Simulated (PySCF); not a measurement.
## Ionisation energy of Po⁶⁹⁺ by level of theory

Po⁶⁹⁺ [Ne] 3s2 3p3 (4S) → Po⁷⁰⁺ [Ne] 3s2 3p2 (3P), as a difference of total energies. Calculation: PySCF 2.14, in an uncontracted even-tempered set (17 s from 22 bohr⁻², ratio 2.5; 12 p from 29 bohr⁻², ratio 2.5; 4 d from 110 bohr⁻², ratio 2.7; 4 f from 160 bohr⁻², ratio 2.7); the spin-free X2C one-electron Hamiltonian (Gaussian nucleus). Correlated levels: outer shells: 1s2 frozen; virtual orbitals above 40 to 60 times the deepest correlated orbital energy dropped. The calculations carry no spin-orbit coupling.

| method | ionisation energy (eV) |
| --- | --- |
| UHF | 8470.0 |
| LDA | 8468.8 |
| PBE | 8470.4 |
| PBE0 | 8470.7 |
| r2SCAN | 8472.2 |
| BHandHLYP | 8471.2 |
| PW91 | 8471.2 |
| MP2 (outer shells) | 8470.7 |
| SCS-MP2 (outer shells) | 8470.4 |

Spin-orbit coupling is strong in these open shells (close to jj coupling). The scalar numbers leave it out and a first-order estimate fails, so it can dominate the gap to the real levels.

The ground level that NIST lists for one species does not belong to the high-spin term computed here, so part of any gap is the choice of state.

Breit and QED terms and the two-electron picture change are absent.

For comparison: 8240 ± 50 eV (theoretical estimate listed by NIST; NIST Atomic Spectra Database, ionization energies).
